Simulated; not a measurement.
Program: an electronic-structure code.

The input (input.yaml):

```yaml
crystal:
  periodic: [false, false, false]
  atoms:
    - { symbol: C, position_ang: [0.008037, -2.024827, 0.194063] }
    - { symbol: C, position_ang: [0.119366, -0.757328, -0.219804] }
    - { symbol: "N", position_ang: [1.254368, 0.053822, -0.006175] }
    - { symbol: S, position_ang: [-1.236846, 0.068296, -1.036846] }
    - { symbol: B, position_ang: [-1.301389, 1.692789, -0.179412] }
    - { symbol: O, position_ang: [-0.393203, 2.122395, 0.710494] }
    - { symbol: H, position_ang: [0.862072, -2.543357, 0.63756] }
    - { symbol: H, position_ang: [-0.937681, -2.558527, 0.112721] }
    - { symbol: H, position_ang: [2.026155, -0.475108, 0.397328] }
    - { symbol: H, position_ang: [1.565535, 0.499854, -0.869738] }
    - { symbol: H, position_ang: [-2.239745, 2.386849, -0.482189] }
    - { symbol: H, position_ang: [0.350332, 1.479943, 0.775999] }
basis:
  gaussian: { orbitals: cc-pVDZ }
hamiltonian:
  xc: pbe0
  dispersion: d4
neb:
  order_check: false
  images: 5
  f_tol: 0.05
  max_iterations: 8
  max_displacement: 0.5
  optimiser: fire
  final_atoms:
    - { symbol: C, position_ang: [0.03332358, -1.96637307, 0.26968112] }
    - { symbol: C, position_ang: [0.03027554, -0.80588855, -0.40473516] }
    - { symbol: "N", position_ang: [1.0438554, 0.20314496, -0.03428532] }
    - { symbol: S, position_ang: [-1.14719001, -0.11569617, -1.50683711] }
    - { symbol: B, position_ang: [-1.74352114, 1.57111692, -0.68254675] }
    - { symbol: O, position_ang: [-0.8200685, 1.85231488, 0.3800796] }
    - { symbol: H, position_ang: [0.80033547, -2.20341331, 1.01281181] }
    - { symbol: H, position_ang: [-0.74331213, -2.70480153, 0.07718153] }
    - { symbol: H, position_ang: [1.72963074, -0.14355579, 0.64197527] }
    - { symbol: H, position_ang: [1.52171815, 0.54468293, -0.87392732] }
    - { symbol: H, position_ang: [-1.09529543, 2.67736904, 0.79429597] }
    - { symbol: H, position_ang: [0.46724932, 1.03590069, 0.36030736] }
  initial_path:
    images:
      - { positions_ang: [[0.008037, -2.024827, 0.194063], [0.119366, -0.757328, -0.219804], [1.254368, 0.053822, -0.006175], [-1.236846, 0.068296, -1.036846], [-1.301389, 1.692789, -0.179412], [-0.393203, 2.122395, 0.710494], [0.862072, -2.543357, 0.63756], [-0.937681, -2.558527, 0.112721], [2.026155, -0.475108, 0.397328], [1.565535, 0.499854, -0.869738], [-2.239745, 2.386849, -0.482189], [0.350332, 1.479943, 0.775999]] }
      - { positions_ang: [[-0.02029783, -2.0106627, 0.20587659], [0.1588086, -0.78148053, -0.28199089], [1.35030992, -0.07507533, -0.10075888], [-1.11119594, 0.06855478, -1.17329602], [-1.36385378, 1.51658471, -0.13586084], [-0.53212708, 2.23326348, 0.5426291], [0.77297708, -2.52331758, 0.70640764], [-0.99254799, -2.47258688, 0.11115807], [2.11280279, -0.58547296, 0.38327184], [1.66425367, 0.51461498, -0.82988393], [-2.17554847, 2.33222807, -0.19627528], [0.21342001, 1.72815096, 0.80272358]] }
      - { positions_ang: [[-0.04863266, -1.9964984, 0.21769017], [0.19825119, -0.80563305, -0.34417777], [1.44625184, -0.20397265, -0.19534275], [-0.98554587, 0.06881356, -1.30974603], [-1.42631856, 1.34038041, -0.09230967], [-0.67105116, 2.34413195, 0.3747642], [0.68388217, -2.50327815, 0.77525529], [-1.04741498, -2.38664677, 0.10959515], [2.19945059, -0.69583792, 0.36921568], [1.76297235, 0.52937596, -0.79002986], [-2.11135193, 2.27760714, 0.08963844], [0.07650802, 1.97635892, 0.82944817]] }
      - { positions_ang: [[-0.07696749, -1.9823341, 0.22950376], [0.23769379, -0.82978558, -0.40636466], [1.54219376, -0.33286998, -0.28992663], [-0.85989581, 0.06907235, -1.44619605], [-1.48878333, 1.16417612, -0.04875851], [-0.80997524, 2.45500043, 0.20689929], [0.59478725, -2.48323873, 0.84410293], [-1.10228197, -2.30070665, 0.10803222], [2.28609838, -0.80620289, 0.35515952], [1.86169102, 0.54413694, -0.75017579], [-2.0471554, 2.22298621, 0.37555215], [-0.06040397, 2.22456688, 0.85617275]] }
      - { positions_ang: [[-0.0402038, -1.97701376, 0.24289621], [0.16855437, -0.8218199, -0.40582149], [1.37608098, -0.15419833, -0.20471286], [-0.95566054, 0.00748284, -1.46640973], [-1.57369594, 1.29982305, -0.26002125], [-0.81333966, 2.25410525, 0.26462606], [0.66330333, -2.38996359, 0.90033922], [-0.98262536, -2.43540495, 0.09774866], [2.10060917, -0.58532052, 0.45076477], [1.74836673, 0.54431894, -0.7914263], [-1.72986874, 2.37444715, 0.51513343], [0.11548046, 1.82834482, 0.69088429]] }
      - { positions_ang: [[-0.00344011, -1.97169341, 0.25628867], [0.09941496, -0.81385423, -0.40527832], [1.20996819, 0.02447331, -0.11949909], [-1.05142527, -0.05410666, -1.48662342], [-1.65860854, 1.43546999, -0.471284], [-0.81670408, 2.05321006, 0.32235283], [0.7318194, -2.29668845, 0.95657551], [-0.86296875, -2.57010324, 0.08746509], [1.91511995, -0.36443816, 0.54637002], [1.63504244, 0.54450093, -0.83267681], [-1.41258208, 2.5259081, 0.6547147], [0.29136489, 1.43212275, 0.52559582]] }
      - { positions_ang: [[0.03332358, -1.96637307, 0.26968112], [0.03027554, -0.80588855, -0.40473516], [1.0438554, 0.20314496, -0.03428532], [-1.14719001, -0.11569617, -1.50683711], [-1.74352114, 1.57111692, -0.68254675], [-0.8200685, 1.85231488, 0.3800796], [0.80033547, -2.20341331, 1.01281181], [-0.74331213, -2.70480153, 0.07718153], [1.72963074, -0.14355579, 0.64197527], [1.52171815, 0.54468293, -0.87392732], [-1.09529543, 2.67736904, 0.79429597], [0.46724932, 1.03590069, 0.36030736]] }
  spring: -5.0
```

Command:

```bash
$ dft run input.yaml --threads 2 --pin off --max-ram 3072MiB --backend cpu --events-out ev --progress --plain --runs-dir out
```

**Question.** Does this input run?

**Answer.** The input was rejected before any iteration.

```
Error: invalid value for `neb.spring`: must be finite and > 0; got -5 eV/Å²
```

Cost: the PBE0-D4/cc-pVDZ path search behind this (12 atoms in its input) lasted 0.02 s of wall time on 2 threads of AMD EPYC 9R45 (Zen 5). The host was shared with other jobs. The program was a development build.
